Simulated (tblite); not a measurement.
C6H12NPS.
Atom-mapped SMILES: `[CH3:1][C:2]#[C:3][P@:4]([CH3:5])(=[S:6])[N:7]([CH3:8])[CH3:9]` (hydrogens: H10, H11, H12 on C1; H13, H14, H15 on C5; H16, H17, H18 on C8; H19, H20, H21 on C9)

Computed with GFN2-xTB (tblite), gas phase: L-BFGS steps from a force-field or distance-geometry start until the largest atomic force falls under 0.01 eV/Å.

Step 42: E = -751.8300 eV
```
atom  x, y, z in Å  |  force x, y, z in eV/Å
C1      3.5997   -1.0470    0.6775   -0.040  -0.026   0.022
C2      2.2930   -0.4582    0.4967    0.059  -0.054   0.070
C3      1.1779   -0.0207    0.3451   -0.054   0.034  -0.020
P4     -0.2598    1.0304    0.3593    0.017   0.182  -0.041
C5      0.1280    2.1197   -1.0780   -0.053  -0.073   0.053
S6     -0.4099    2.0369    2.0130   -0.063  -0.166  -0.080
N7     -1.6560    0.1640   -0.0340    0.034   0.030  -0.031
C8     -1.8058   -0.5546   -1.2869    0.092   0.036   0.045
C9     -2.3577   -0.4714    1.0803    0.138  -0.001  -0.109
H10     3.5059   -2.1199    0.8545    0.011   0.039  -0.047
H11     4.0736   -0.5915    1.5496   -0.006  -0.012  -0.076
H12     4.2252   -0.8783   -0.2024   -0.088  -0.011   0.080
H13    -0.7391    2.7285   -1.3308   -0.016  -0.063  -0.001
H14     0.4947    1.5752   -1.9458   -0.082  -0.017   0.004
H15     0.9246    2.7768   -0.7209   -0.067  -0.039  -0.013
H16    -2.8638   -0.5418   -1.5719    0.112   0.026  -0.004
H17    -1.2249   -0.0691   -2.0686   -0.007   0.015   0.025
H18    -1.4834   -1.5999   -1.2104    0.032   0.034   0.018
H19    -2.6597    0.2889    1.8002    0.038  -0.029  -0.009
H20    -3.2365   -0.9820    0.6867   -0.063   0.132   0.064
H21    -1.7351   -1.2143    1.5863    0.006  -0.038   0.052
```

Step 43: E = -751.8352 eV
```
atom  x, y, z in Å  |  force x, y, z in eV/Å
C1      3.5990   -1.0520    0.6781   -0.095  -0.004   0.028
C2      2.2922   -0.4533    0.5068    0.083  -0.077   0.065
C3      1.1776   -0.0106    0.3641   -0.031   0.032  -0.066
P4     -0.2662    1.0353    0.3604    0.075   0.134   0.011
C5      0.1206    2.1222   -1.0780   -0.044  -0.069   0.037
S6     -0.4155    2.0401    2.0154   -0.092  -0.152  -0.091
N7     -1.6536    0.1523   -0.0363    0.153   0.241   0.009
C8     -1.7975   -0.5582   -1.2899    0.038   0.039   0.004
C9     -2.3508   -0.4720    1.0813    0.032  -0.050  -0.123
H10     3.4958   -2.1275    0.8510    0.037   0.134  -0.056
H11     4.0813   -0.6002    1.5506   -0.033  -0.059  -0.142
H12     4.2183   -0.8820   -0.2085   -0.120  -0.031   0.149
H13    -0.7451    2.7320   -1.3285   -0.073  -0.066  -0.024
H14     0.4815    1.5716   -1.9439   -0.073  -0.007  -0.012
H15     0.9153    2.7872   -0.7333   -0.033  -0.073   0.023
H16    -2.8489   -0.5440   -1.5907    0.005   0.024   0.037
H17    -1.2176   -0.0719   -2.0680    0.087   0.057  -0.019
H18    -1.4783   -1.5997   -1.2145    0.077  -0.108   0.014
H19    -2.6348    0.2919    1.8018    0.035   0.018   0.048
H20    -3.2446   -0.9651    0.7005   -0.070   0.101   0.031
H21    -1.7376   -1.2243    1.5811    0.043  -0.084   0.076
```

**Question.** Estimate the geometry and energy of step 44. (The exact step hangs on the optimiser's Hessian estimate; all steps are aligned on step 43, rigid shifts and turns removed.)

**Answer.** E = -751.8415 eV, largest force 0.210 eV/Å
```
atom  x, y, z in Å  |  force x, y, z in eV/Å
C1      3.5835   -1.0598    0.6743   -0.129   0.027   0.014
C2      2.2791   -0.4504    0.5094   -0.020  -0.035   0.054
C3      1.1676    0.0060    0.3749    0.093  -0.019  -0.089
P4     -0.2757    1.0550    0.3574    0.136   0.018   0.042
C5      0.1196    2.1357   -1.0796   -0.041  -0.021   0.005
S6     -0.4314    2.0513    2.0127   -0.103  -0.067  -0.011
N7     -1.6614    0.1684   -0.0392    0.116   0.080  -0.006
C8     -1.7847   -0.5658   -1.2847    0.073   0.029  -0.014
C9     -2.3384   -0.4779    1.0811    0.017   0.016  -0.053
H10     3.4740   -2.1358    0.8425    0.039   0.156  -0.049
H11     4.0733   -0.6120    1.5451   -0.042  -0.077  -0.149
H12     4.1990   -0.8898   -0.2158   -0.127  -0.037   0.163
H13    -0.7396    2.7512   -1.3382   -0.094  -0.073  -0.017
H14     0.4810    1.5809   -1.9414   -0.063  -0.023  -0.037
H15     0.9158    2.7995   -0.7357   -0.027  -0.082   0.035
H16    -2.8294   -0.5536   -1.6092    0.000  -0.001   0.089
H17    -1.1950   -0.0950   -2.0675    0.101   0.034   0.047
H18    -1.4670   -1.6088   -1.1810    0.042   0.006  -0.010
H19    -2.6122    0.2750    1.8204    0.080  -0.016   0.003
H20    -3.2428   -0.9570    0.7093   -0.075   0.075   0.003
H21    -1.7244   -1.2454    1.5645    0.025   0.010  -0.019
```

The energy changes by -0.0062 eV. The first-order estimate −F·Δx gives -0.0098 eV and the mean of the old and new forces, exact on a quadratic surface, -0.0061 eV. The step makes an angle of 81° with the force vector and moves no atom by more than 0.037 Å.
